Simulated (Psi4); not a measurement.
Be (SMILES [Be+]), charge +1, doublet.

Here is a job for Psi4.
```
memory 2 GB

molecule mol {
1 2
  Be    0.000000    0.000000    0.000000
}

set basis 6-31g**
set reference uks

energy('svwn')
print_variables()
```

### Question
Estimate the total energy that SVWN/6-31G** (Psi4) returns for this input.

### Answer
-14.1704 Eh

### Question
What is the computed <S^2> (SVWN/6-31G**)?

### Answer
0.750

### Question
Give the number of basis functions at the level SVWN/6-31G**.

### Answer
15

The state is 1s² 2s¹. Psi4's `svwn` takes the RPA fit of VWN correlation (VWN3), which gives a lower total energy than VWN5, and the basis functions are Cartesian.
